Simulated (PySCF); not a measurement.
B3LYP has the VWN-RPA correlation part, as in Gaussian. 

These are B3LYP-D3(BJ)/def2-TZVP in PySCF values and carry that method's errors.

```python
import json, numpy as np
from pyscf import gto, dft
from fastk import lowrank_exchange
atoms = """
Si     1.203442    -0.071272     0.085373
Si    -1.137724    -0.012400     0.052930
Cl    -1.754155     1.012579    -1.646630
H      1.664581    -0.799880     1.292833
H      1.700577    -0.766273    -1.124551
H      1.735624     1.310744     0.115382
H     -1.723611    -1.370299    -0.004661
H     -1.688731     0.696801     1.229323
"""
def scf(charge, spin, dm0=None):
    mol = gto.M(atom=atoms, basis='def2-tzvp', ecp={}, charge=charge, spin=spin, verbose=4, max_memory=3780)
    mf = dft.KS(mol, xc='b3lyp').density_fit(auxbasis="def2-universal-jkfit")
    mf.disp = 'd3bj'
    mf.grids.level = 3
    mf.conv_tol = 1e-8
    mf.max_cycle = 60
    mf.kernel(dm0)
    if not mf.converged:
        mf = mf.newton().run(mf.mo_coeff, mf.mo_occ).undo_soscf()
    return mf
mf = scf(0, 0)
lowrank_exchange(mf)  # same exchange matrices as the stock routine, built faster for response steps
e, occ = np.ravel(mf.mo_energy), np.ravel(mf.mo_occ)
ev = 27.211386245988
occupied, empty = np.sort(e[occ > 0]) * ev, np.sort(e[occ == 0]) * ev
print("highest occupied levels (eV):", np.round(occupied[-6:], 3))
print("lowest empty levels (eV):", np.round(empty[:6], 3))
res = dict(converged=bool(mf.converged), energy=mf.e_tot, dispersion=float(mf.get_dispersion()) if mf.do_disp() else 0.0, nlc=bool(mf.do_nlc()), nao=mf.mol.nao, cycles=mf.cycles,
           occupied=occupied[-8:].tolist(), empty=empty[:8].tolist(), dipole=mf.dip_moment().tolist(), s2=float(mf.spin_square()[0]),
           mulliken=mf.mulliken_pop(verbose=3)[1].tolist(), meta_lowdin=mf.mulliken_meta(verbose=3)[1].tolist())
mf.grids = dft.gen_grid.Grids(mf.mol).set(level=1).build()  # coarser grid for the response steps
for singlet, n in ((True, 6), (False, 3)):
    td = mf.TDA(); td.singlet = singlet; td.nstates = n; td.conv_tol = 1e-4; td.kernel(); td.analyze(verbose=3)
    res["singlets" if singlet else "triplets"] = dict(e=(td.e * ev).tolist(), converged=np.ravel(td.converged).tolist(), f=td.oscillator_strength().tolist() if singlet else None)
json.dump(res, open("result.json", "w"))
```

Output (fastk is a local helper that only speeds up exchange builds; the second block of atomic charges is the meta-Löwdin one):

```
nuclear repulsion = 190.931564169334
number of shells = 59
number of NR pGTOs = 229
number of NR cGTOs = 141
basis = def2-tzvp
ecp = {}

******** <class 'pyscf.df.df_jk.DFRKS'> ********
method = DFRKS
initial guess = minao
damping factor = 0
level_shift factor = 0
DIIS = <class 'pyscf.scf.diis.CDIIS'>
diis_start_cycle = 1
diis_space = 8
diis_damp = 0
SCF conv_tol = 1e-08
SCF conv_tol_grad = None
SCF max_cycles = 60
direct_scf = False
XC library pyscf.dft.libxc version 7.1.2
    S. Lehtola, C. Steigemann, M. J. T. Oliveira, and M. A. L. Marques,  SoftwareX 7, 1–5 (2018)
XC functionals = b3lyp
    P. J. Stephens, F. J. Devlin, C. F. Chabalowski, and M. J. Frisch,  J. Phys. Chem. 98, 11623 (1994)
radial grids:
    Treutler-Ahlrichs [JCP 102, 346 (1995); DOI:10.1063/1.469408] (M4) radial grids

becke partition: Becke, JCP 88, 2547 (1988); DOI:10.1063/1.454033
grids dens level: 3
symmetrized grids: False
small_rho_cutoff = 0
Initial guess from minao.
tot grids = 106280
******** <class 'pyscf.df.df.DF'> ********
auxbasis = def2-universal-jkfit
Calc dispersion correction with DFTD3.
Parameters: xc=b3lyp, version=d3bj, atm=False
init E= -1042.19662676641
  HOMO = -0.298324481945318  LUMO = -0.0587904053985824  gap/eV = 6.51805
cycle= 1 E= -1042.31855363904  delta_E= -0.122  |g|= 0.262  |ddm|=    2
  HOMO = -0.276573795907552  LUMO = -0.0348671391823158  gap/eV = 6.57717
cycle= 2 E= -1042.31217939935  delta_E= 0.00637  |g|= 0.304  |ddm|= 0.482
  HOMO = -0.291352510668045  LUMO = -0.0252379427573395  gap/eV = 7.24135
cycle= 3 E= -1042.33537420583  delta_E= -0.0232  |g|= 0.0338  |ddm|= 0.282
  HOMO = -0.294499551528514  LUMO = -0.0285320322313716  gap/eV = 7.23734
cycle= 4 E= -1042.33560528135  delta_E= -0.000231  |g|= 0.00844  |ddm|= 0.0258
  HOMO = -0.294109737344133  LUMO = -0.0278379667704769  gap/eV = 7.24562
cycle= 5 E= -1042.33562154225  delta_E= -1.63e-05  |g|= 0.00279  |ddm|= 0.00771
  HOMO = -0.294296560295283  LUMO = -0.0279854551290093  gap/eV = 7.24669
cycle= 6 E= -1042.33562340746  delta_E= -1.87e-06  |g|= 0.000548  |ddm|= 0.0024
  HOMO = -0.294236726693814  LUMO = -0.0279460144403672  gap/eV = 7.24614
cycle= 7 E= -1042.33562349025  delta_E= -8.28e-08  |g|= 6.06e-05  |ddm|= 0.000593
  HOMO = -0.294241065167022  LUMO = -0.0279504892409328  gap/eV = 7.24614
cycle= 8 E= -1042.33562349119  delta_E= -9.42e-10  |g|= 1.4e-05  |ddm|= 5.86e-05
  HOMO = -0.294239201189637  LUMO = -0.0279493329030061  gap/eV = 7.24612
Extra cycle  E= -1042.3356234912  delta_E= -9.32e-12  |g|= 1.28e-05  |ddm|= 1.85e-05
converged SCF energy = -1042.3356234912
highest occupied levels (eV): [-10.648  -9.916  -9.799  -9.622  -8.712  -8.007]
lowest empty levels (eV): [-0.761 -0.051  0.099  0.69   1.15   1.548]
Calc dispersion correction with DFTD3.
Parameters: xc=b3lyp, version=d3bj, atm=False
Dipole moment(X, Y, Z, Debye):  0.65536, -0.64796,  1.06688
 ** Mulliken atomic charges  **
charge of    0Si =      0.12679
charge of    1Si =      0.32397
charge of    2Cl =     -0.26097
charge of    3H =     -0.04287
charge of    4H =     -0.03444
charge of    5H =     -0.03445
charge of    6H =     -0.03902
charge of    7H =     -0.03902
 ** Mulliken atomic charges  **
charge of    0Si =      0.24565
charge of    1Si =      0.47494
charge of    2Cl =     -0.30836
charge of    3H =     -0.08103
charge of    4H =     -0.07597
charge of    5H =     -0.07597
charge of    6H =     -0.08963
charge of    7H =     -0.08963
tot grids = 31504

******** <class 'pyscf.tdscf.rks.TDA'> for <class 'pyscf.df.df_jk.DFRKS'> ********
nstates = 6 singlet
deg_eia_thresh = 1.000e-03
wfnsym = None
conv_tol = 0.0001
eigh lindep = 1e-12
eigh level_shift = 0
eigh max_cycle = 100

Excitation energies (eV)
[6.22685599 6.81139988 7.10430118 7.42774152 7.74836757 7.79130668]

** Singlet excitation energies and oscillator strengths **
Excited State   1:      6.22686 eV    199.11 nm  f=0.0170
Excited State   2:      6.81140 eV    182.02 nm  f=0.0025
Excited State   3:      7.10430 eV    174.52 nm  f=0.0243
Excited State   4:      7.42774 eV    166.92 nm  f=0.2385
Excited State   5:      7.74837 eV    160.01 nm  f=0.0097
Excited State   6:      7.79131 eV    159.13 nm  f=0.0004

******** <class 'pyscf.tdscf.rks.TDA'> for <class 'pyscf.df.df_jk.DFRKS'> ********
nstates = 3 triplet
deg_eia_thresh = 1.000e-03
wfnsym = None
conv_tol = 0.0001
eigh lindep = 1e-12
eigh level_shift = 0
eigh max_cycle = 100

Excitation energies (eV)
[5.55120066 6.19888607 6.47567791]

** Triplet excitation energies and oscillator strengths **
Excited State   1:      5.55120 eV    223.35 nm  f=0.0000
Excited State   2:      6.19889 eV    200.01 nm  f=0.0000
Excited State   3:      6.47568 eV    191.46 nm  f=0.0000
```

Cost: around 60 core-seconds (rough).
